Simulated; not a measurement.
Species: Po4+. Configuration: [Hg] (the NIST ground configuration).

Method: scalar-relativistic Kohn-Sham, TASK exchange with Perdew-Wang LDA correlation, spin-polarised, spherical densities, finite nucleus; meta-GGA in the generalised Kohn-Sham scheme; Fermi nuclear charge, rms radius 5.5628 fm; computed with a radial shooting solver on a logarithmic mesh with Libxc functionals.

Energy parts (eV):
part                       energy
total                  -603623.15
kinetic                 686594.32
electron-nucleus      -1507068.83
Hartree                 227712.05
exchange-correlation    -10860.69

Orbitals (lengths in bohr, moments of r in powers of bohr; r(90%) holds 90 % of the orbital's charge):
| orbital | occ. | eigenvalue (eV) | r(90%) |
|---|---|---|---|
| 1s | 2 | -93373.48 | 0.0285 |
| 2s | 2 | -16926.98 | 0.102 |
| 2p | 6 | -14449.80 | 0.0975 |
| 3s | 2 | -4154.113 | 0.248 |
| 3p | 6 | -3446.667 | 0.256 |
| 3d | 10 | -2743.375 | 0.241 |
| 4s | 2 | -1005.816 | 0.531 |
| 4p | 6 | -772.9015 | 0.573 |
| 4d | 10 | -508.4420 | 0.616 |
| 5s | 2 | -218.2977 | 1.16 |
| 4f | 14 | -217.4358 | 0.676 |
| 5p | 6 | -151.1541 | 1.33 |
| 5d | 10 | -75.0926 | 1.71 |
| 6s | 2 | -54.5466 | 2.62 |

The highest occupied level is 6s at -54.547 eV. The electron density at the nucleus is 3.505e+06 e/bohr^3 (large components only).

Timing: the calculation behind this took 0.33 s (wall time) on one thread of AMD EPYC 7R43. The host was shared, so the time is rough.
